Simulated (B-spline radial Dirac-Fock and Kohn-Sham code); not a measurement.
# At⁷⁺: non-radiative channels of the 4s vacancy

System: astatine as At⁷⁺ in the configuration [Xe] 4f14 5d10, inside a Watson sphere of charge -7 and radius 3 Å (a model of the Madelung potential; inside it an electron's potential energy is raised by 33.6 eV).

Method: one-electron (LDA, Dirac) transition rates at Dirac-Fock energies. Computed with a radial atomic solver. Kinetic energies are configuration averages from the vacuum level; the two-hole energies are estimated from single-hole states.

```tsv
transition	kinetic energy (eV)	width (meV)	share (%)
N1-N2O4	16.13	1240	10.8
N1-N2O5	20.43	1930	16.8
N1-N3O2	51.45	999	8.7
N1-N3O3	83.39	1050	9.1
N1-N3O4	163.3	907	7.9
N1-N3O5	167.9	1140	9.9
N1-N4O1	225.7	308	2.7
N1-N5O1	253.2	433	3.8
N1-N5O2	305.8	172	1.5
N1-N6N6	532.1	159	1.4
N1-N6N7	537.6	308	2.7
N1-N7N7	544.7	262	2.3
N1-N6O1	551.5	355	3.1
N1-N7O1	557.8	461	4.0
N1-N6O3	635.6	193	1.7
N1-N7O3	642.0	208	1.8
```

Coster-Kronig rates are the weakest part of this model and often come out 1.5 to 2.5 times too large. The listed channels hold 88 % of the non-radiative rate. Summed by principal shells, of 11.5 eV in all: NNO 87.7 %, NNN 10.0 %, NOO 2.3 %.
